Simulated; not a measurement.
Reaction (formal exchange of groups at a C–Si bond): `C=C[SiH](F)[GeH3]` + `CCOC=O` → `C=CC(=O)OCC` + `F[SiH2][GeH3]`

Gas-phase electronic energies from the program, PBE0-D4/def2-TZVP geometries. CCSD(T)/CBS adds triple-zeta CCSD(T) − MP2 to the extrapolated MP2 energy (def2 sets, frozen cores). Functionals use def2-TZVPP. For Ge outer-core shells are correlated without core-valence functions, which leaves a few kJ/mol of doubt a bond. Scalar relativity is left out up to krypton. One conformer a species, not always the lowest.

| level | ΔE (kJ/mol) |
| --- | --- |
| PBE-D4 | 9.6 |
| HF/CBS(def2) | 4.5 |

Q: What does CCSD(T)/CBS give? (An estimate is asked.)

A: the program gave: +11.0 kJ/mol. The listed levels differ from it by -1.4, -6.5 kJ/mol.

Largest T1 diagnostic among the species: 0.014.

In def2-TZVPP, CCSD(T) changes the Hartree–Fock value by +5.2 kJ/mol (the triples alone add −0.1 kJ/mol) and MP2 changes it by +7.4 kJ/mol.

CCSD(T)/CBS has its own doubt, a few kJ/mol and more with outer-core shells, so smaller differences from it don't rank the levels.

Wall-clock times of runs on species here: PBE0-D4/def2-TZVP vibrational analysis (2 runs), 62 to 70 s each. They ran on 2 threads (processor not recorded), plus one NVIDIA H100 GPU for one of the runs. Some shared GPUs; development build.
